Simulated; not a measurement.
A structure relaxed at PBE-D4/def2-TZVP, charge 0, singlet:

```xyz
4

Ta   -1.614   -1.401    1.293
Ta    1.608    1.402   -1.299
C    -0.438   -0.384    0.358
C     0.444    0.383   -0.352
```

Q: Give its formula and point group.

A: Ta2C2. Point group D∞h (tolerance 0.1 Å).

Q: Summarise the bond lengths by kind (pairs closer than 1.2 times the sum of covalent radii, bridged metal pairs left out).

A: 2 × C–Ta 1.81 Å; 1 × C–C 1.37 Å.

In the def2 sets Ta takes a core potential; there is no spin–orbit coupling. The restricted singlet is unstable towards broken spin symmetry at other levels; at PBE-D4/def2-TZVP this wasn't settled. Another isomer (triplet) lies 3.31 eV lower at PBE0-D4/def2-TZVP; other spin states weren't run for this one.

Run time: the PBE-D4/def2-TZVP relaxation behind this (4 atoms in its input) took 21 s of wall time on 4 threads of Arm Neoverse V2. The host was shared with other jobs. The program was a development build.
